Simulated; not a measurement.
Hg4+, 76 electrons, occupied as [Xe] 4f14 5d7.75 5f0.25 (fractional occupations, a model configuration).

Method: scalar-relativistic Kohn-Sham, LDA (Slater exchange, Perdew-Wang correlation), spin-polarised, spherical densities, finite nucleus; open shells are filled with parallel spins first (spin-orbit coupling, left out, can overturn this in heavy ions); Fermi nuclear charge, rms radius 5.4648 fm; computed with a radial shooting solver on a logarithmic mesh with Libxc functionals.

Energy parts (hartree):
part                       energy
total                 -19602.6575
kinetic                21986.0922
electron-nucleus      -48684.8501
Hartree                 7453.8708
exchange-correlation    -357.7704

Orbitals (lengths in bohr, moments of r in powers of bohr; <r^-3> diverges for s and p1/2):
orbital,occ.,eigenvalue (hartree),<r^2>,<r^-3>
1s up,1,-3054.716,0.0003814,-
1s down,1,-3054.716,0.0003814,-
2s up,1,-543.1124,0.005804,-
2s down,1,-543.1049,0.005804,-
2p up,3,-468.9846,0.004900,26760
2p down,3,-468.9782,0.004900,26760
3s up,1,-130.3640,0.03740,-
3s down,1,-130.3599,0.03740,-
3p up,3,-108.9360,0.03852,6148
3p down,3,-108.9317,0.03852,6148
3d up,5,-86.30166,0.03189,758.8
3d down,5,-86.29569,0.03189,758.8
4s up,1,-30.16043,0.1802,-
4s down,1,-30.15241,0.1801,-
4p up,3,-23.12872,0.2060,1494
4p down,3,-23.12066,0.2059,1493
4d up,5,-14.76947,0.2330,161.7
4d down,5,-14.76002,0.2328,161.7
5s up,1,-6.29539,0.9004,-
5s down,1,-6.24859,0.8970,-
4f up,7,-5.49425,0.2804,31.77
4f down,7,-5.48182,0.2792,31.83
5p up,3,-4.37551,1.182,269.3
5p down,3,-4.32069,1.179,271.3
5d up,5,-2.19160,2.030,19.05
5d down,2.75,-2.13202,2.042,19.07
5f up,0.25,-0.71784,9.666,0.6147
5f down,0,-0.68667,10.43,0.5395

The highest occupied level is 5f up at -19.533 eV. Spin moment in Bohr magnetons: 2.5. Summed over all electrons, <r^2> = 35.57 bohr^2, which gives a Langevin (diamagnetic) susceptibility term of -28.2 x 10^-6 cm^3/mol. The spin density at the nucleus is -13.18 e/bohr^3 (1s -0.37, 2s -1.55, 3s -0.19, 4s 1.03, 5s -12.10). The electron density at the nucleus is 2.49e+06 e/bohr^3 (large components only). The density falls to 0.001 e/bohr^3 at r = 3.26 bohr.

Timing: the run behind this took 0.27 s on one thread (processor not recorded).
